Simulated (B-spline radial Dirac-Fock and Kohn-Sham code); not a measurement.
**Cm²⁺: photoemission with 111 eV photons**

System: the Cm²⁺ ion, [Rn] 5f8.

Input file task.json (cfg lists n, l and occupation; rrms is the nuclear radius in fm):

```json
{"items": [{
  "Z": 96,
  "q": 2,
  "cfg": [[1, 0, 2], [2, 0, 2], [2, 1, 6], [3, 0, 2], [3, 1, 6], [3, 2, 10], [4, 0, 2], [4, 1, 6], [4, 2, 10], [4, 3, 14], [5, 0, 2], [5, 1, 6], [5, 2, 10], [5, 3, 8], [6, 0, 2], [6, 1, 6]],
  "A": 247,
  "rrms": 5.8153,
  "do": ["binding", "quiet", "photo", "scan"],
  "hv": [51.6, 59.7, 70.3, 81.3, 86.8, 111.0, 196.0, 197.0, 254.0, 348.0, 550.0, 939.0, 1070.0, 1110.0, 1200.0, 2010.0, 4120.0, 4360.0, 13600.0, 21600.0, 68800.0, 80400.0, 105000.0, 122000.0]
}]}
```

Run with: `python xray_run.py task.json out`

The computed values come from a radial B-spline solver: Dirac-Hartree-Slater photoionisation with all multipoles and Dirac-Fock thresholds. The asymmetry parameter β is from the dipole term alone. Kinetic energies are from the vacuum level. Open shells are spread statistically over j, without multiplet splitting.

The last column is dσ/dΩ = σ/(4π) · [1 − (β/2) P₂(cos θ)] at θ = 0° from the beam of unpolarised light.

```tsv
subshell	electrons	binding (eV)	kinetic (eV)	σ (kb)	β	dσ/dΩ (kb/sr)
5f5/2	3.43	20.87	90.13	3000	0.54	174
5f7/2	4.57	19.53	91.47	3620	0.59	203
6s	2	74.60	36.40	74.6	-0.83	8.39
6p1/2	2	50.75	60.25	291	1.58	4.86
6p3/2	4	38.80	72.20	213	0.22	15.0
```

Branching ratios of the spin-orbit partners (statistical value in brackets): 5f 1.21 (1.33), 6p 0.73 (2.00).

At such low photon energies correlation between channels can change these cross sections by tens of per cent.

Run: 15 s of CPU time on 1 thread of Neoverse-N1 (shared host), peak memory 0.47 GiB.
